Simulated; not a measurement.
Reactions of C$_{3}$H$_{6}$GeO (`CC#[C][GeH2][OH]`).

Program: an electronic-structure code. Geometries: PBE0-D4/def2-TZVP. ΔE: electronic, gas phase. CCSD(T)/CBS is the MP2 limit (def2-TZVPP, def2-QZVPP) plus CCSD(T) − MP2 in def2-TZVPP, frozen cores. This one scheme is used for every species. def2 core potentials past Kr. For Ge, Sn, Te outer-core shells are correlated without core-valence functions, which leaves a few kJ/mol of doubt a bond. Scalar relativity is left out up to krypton. One conformer a species, not always the lowest.

| reaction | CCSD(T)/CBS(def2) (eV) |
| --- | --- |
| `CC#[C][GeH2][OH]` + `C[SiH](O)BO` → `C[SiH](O)[GeH2][OH]` + `CC#CBO` | -0.65 |
| `CC#[C][GeH2][OH]` + `C=C[SiH](O)O` → `C=C[SiH](O)[GeH2][OH]` + `CC#CO` | ? |
| `CC#[C][GeH2][OH]` + `O[SiH2]F` → `[OH][GeH2][C]#C[SiH](O)F` + CH₄ | -0.70 |
| `CC#[C][GeH2][OH]` + `[CH3][Zn][TeH]` → `[CH3][Zn][Te]C` + `C#[C][GeH2][OH]` | 0.33 |
| `CC#[C][GeH2][OH]` + CH₃NH₂ → `C[NH][GeH2][OH]` + `C#CC` | 0.05 |
| `CC#[C][GeH2][OH]` + `CO[SiH](O)O` → `[OH][GeH2][O][SiH](O)O` + `CC#CC` | ? |
| `CC#[C][GeH2][OH]` + `O[SiH](O)[O][GeH3]` → `[OH][GeH2][SiH](O)O` + `CC#C[O][GeH3]` | ? |
| `CC#[C][GeH2][OH]` + `NC1(O)SS1` → `CC#[C][GeH2][NH2]` + `OC1(O)SS1` | 0.37 |
| `CC#[C][GeH2][OH]` + `O[SiH3]` → `[OH][GeH2][O][SiH3]` + `C#CC` | -0.36 |
| `CC#[C][GeH2][OH]` + `[SnH4]` → `[OH][GeH2][SnH3]` + `C#CC` | -0.18 |

Fill in the missing values. (An estimate is asked.)

Computed: `CC#[C][GeH2][OH]` + `C=C[SiH](O)O` → `C=C[SiH](O)[GeH2][OH]` + `CC#CO`: +2.48 eV; `CC#[C][GeH2][OH]` + `CO[SiH](O)O` → `[OH][GeH2][O][SiH](O)O` + `CC#CC`: -1.21 eV; `CC#[C][GeH2][OH]` + `O[SiH](O)[O][GeH3]` → `[OH][GeH2][SiH](O)O` + `CC#C[O][GeH3]`: +2.58 eV.

Largest T1 diagnostic: 0.014, for `CC#CBO`.

Wall-clock times of runs on species here (5 to 14 atoms): PBE0-D4/def2-TZVPP single point (29 runs), 0.25 to 9 s each on 2 to 4 threads, plus one NVIDIA H100 GPU for 4 of the runs; PBE0-D4/def2-TZVP vibrational analysis (18 runs), 1.7 s to 3.4 min each on 2 to 4 threads. They ran on various AMD EPYC, Arm Neoverse and Intel Xeon processors (where recorded). Some hosts and some GPUs were shared, and the program was a development build.
